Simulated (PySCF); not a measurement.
C₆H₁₃O, charge -1, singlet, at a GFN2-xTB geometry (a state made from the parent by changing its charge); DF-MN15/6-31G* in PySCF.

PySCF was given this input:
```python
from pyscf import gto, scf, dft

mol = gto.M(
    atom='''
C    -1.662408    0.916128   -1.039192
C    -1.211647    0.736117    0.407845
C    -1.729489   -0.593522    0.948454
C     0.314845    0.756951    0.523209
C     1.072467   -0.282437   -0.414467
C     2.590804   -0.148921   -0.005698
O     0.627495   -1.511802   -0.402630
H    -1.313138    0.066667   -1.617263
H    -1.244543    1.828170   -1.465739
H    -2.751413    0.968433   -1.104346
H    -1.625879    1.573365    1.003719
H    -1.092680   -1.360775    0.490483
H    -2.778280   -0.753289    0.693409
H    -1.621695   -0.640519    2.032150
H     0.579669    0.530373    1.560956
H     0.686421    1.763490    0.291816
H     1.036492    0.204779   -1.458661
H     2.936931    0.885998   -0.065480
H     2.727325   -0.514268    1.011597
H     3.193399   -0.763898   -0.672505
''',
    basis='6-31g*',
    charge=-1,
    spin=0,
    verbose=4,
)

mf = dft.RKS(mol)
mf.xc = 'mn15'
mf.grids.radi_method = dft.radi.delley
mf = mf.density_fit(auxbasis='def2-universal-jkfit')
mf.kernel()
mf.analyze()
```

Output, abridged:

```
PySCF version 2.14.0

[INPUT] verbose = 4
[INPUT] num. atoms = 20
[INPUT] num. electrons = 58
[INPUT] charge = -1
[INPUT] spin (= nelec alpha-beta = 2S) = 0
[INPUT] symmetry False subgroup None
[INPUT] Mole.unit = angstrom
[INPUT] Symbol           X                Y                Z      unit          X                Y                Z       unit  Magmom
[...]
nuclear repulsion = 328.756140805296
number of shells = 68
number of NR pGTOs = 241
number of NR cGTOs = 124
basis = 6-31g*
ecp = {}

******** <class 'pyscf.df.df_jk.DFRKS'> ********
method = DFRKS
initial guess = minao
damping factor = 0
level_shift factor = 0
DIIS = <class 'pyscf.scf.diis.CDIIS'>
diis_start_cycle = 1
diis_space = 8
diis_damp = 0
SCF conv_tol = 1e-09
SCF conv_tol_grad = None
SCF max_cycles = 50
direct_scf = False
XC library pyscf.dft.libxc version 7.1.2
    S. Lehtola, C. Steigemann, M. J. T. Oliveira, and M. A. L. Marques,  SoftwareX 7, 1–5 (2018)
XC functionals = mn15
    H. S. Yu, X. He, S. L. Li, and D. G. Truhlar,  Chem. Sci. 7, 5032–5051 (2016)
    H. S. Yu, X. He, S. L. Li, and D. G. Truhlar,  Chem. Sci. 7, 5032–5051 (2016)
radial grids: B. Delley radial grids. Ref. JCP 104, 9848 (1996); DOI:10.1063/1.471749. log2 algorithm
becke partition: Becke, JCP 88, 2547 (1988); DOI:10.1063/1.454033
pruning grids: <function nwchem_prune>
grids dens level: 3
symmetrized grids: False
atomic radii adjust function: <function treutler_atomic_radii_adjust>
small_rho_cutoff = 0
Set gradient conv threshold to 3.16228e-05
Initial guess from minao.
tot grids = 244656
******** <class 'pyscf.df.df.DF'> ********
auxbasis = def2-universal-jkfit
init E= -311.812011736477
[...]
cycle= 1 E= -311.009642440342  delta_E= 0.802  |g|= 1.03  |ddm|= 3.77
[...]
cycle= 2 E= -310.327446882181  delta_E= 0.682  |g|= 2.02  |ddm|= 7.77
[...]
cycle= 3 E= -311.235450711315  delta_E= -0.908  |g|= 0.24  |ddm|=  6.8
[...]
cycle= 4 E= -311.247268206265  delta_E= -0.0118  |g|= 0.107  |ddm|= 0.405
[...]
cycle= 5 E= -311.250191270252  delta_E= -0.00292  |g|= 0.014  |ddm|= 0.128
[...]
cycle= 6 E= -311.250241332903  delta_E= -5.01e-05  |g|= 0.00538  |ddm|= 0.0327
[...]
cycle= 7 E= -311.250249049429  delta_E= -7.72e-06  |g|= 0.0013  |ddm|= 0.00956
[...]
cycle= 8 E= -311.25024963824  delta_E= -5.89e-07  |g|= 0.000261  |ddm|= 0.00367
[...]
cycle= 9 E= -311.250249672887  delta_E= -3.46e-08  |g|= 8.55e-05  |ddm|= 0.00125
[...]
cycle= 10 E= -311.250249675359  delta_E= -2.47e-09  |g|= 3.64e-05  |ddm|= 0.00028
[...]
cycle= 11 E= -311.250249675716  delta_E= -3.58e-10  |g|= 1.14e-05  |ddm|= 7.36e-05
[...]
Extra cycle  E= -311.25024967571  delta_E= 5.91e-12  |g|= 1.41e-05  |ddm|= 3.09e-05
converged SCF energy = -311.25024967571
**** SCF Summaries ****
Total Energy =                        -311.250249675710336
Nuclear Repulsion Energy =             328.756140805296184
One-electron Energy =                -1083.985397656109399
Two-electron Energy =                  443.979007175102879
Two-electron Coulomb Energy =          489.908471852924208
DFT Exchange-Correlation Energy =      -45.929464677821336
HOMO-LUMO gap [eV] =                     7.451025628161994
**** MO energy ****
[...]
 ** Mulliken pop on meta-lowdin orthogonal AOs  **
 ** Mulliken pop  **
 ** Mulliken atomic charges  **
charge of    0C =     -0.28925
charge of    1C =     -0.02893
charge of    2C =     -0.32130
charge of    3C =     -0.20385
charge of    4C =      0.20326
charge of    5C =     -0.31967
charge of    6O =     -0.79901
charge of    7H =      0.10989
charge of    8H =      0.07105
charge of    9H =      0.06165
charge of   10H =      0.03950
charge of   11H =      0.14989
charge of   12H =      0.05057
charge of   13H =      0.06087
charge of   14H =      0.05099
charge of   15H =      0.04198
charge of   16H =     -0.05107
charge of   17H =      0.04588
charge of   18H =      0.06078
charge of   19H =      0.06678

WARN: System has nonzero charge -1; the dipole moment is origin-dependent.
Location of origin: [0. 0. 0.]

Dipole moment(X, Y, Z, Debye): -2.13278,  3.62669,  1.01880
```
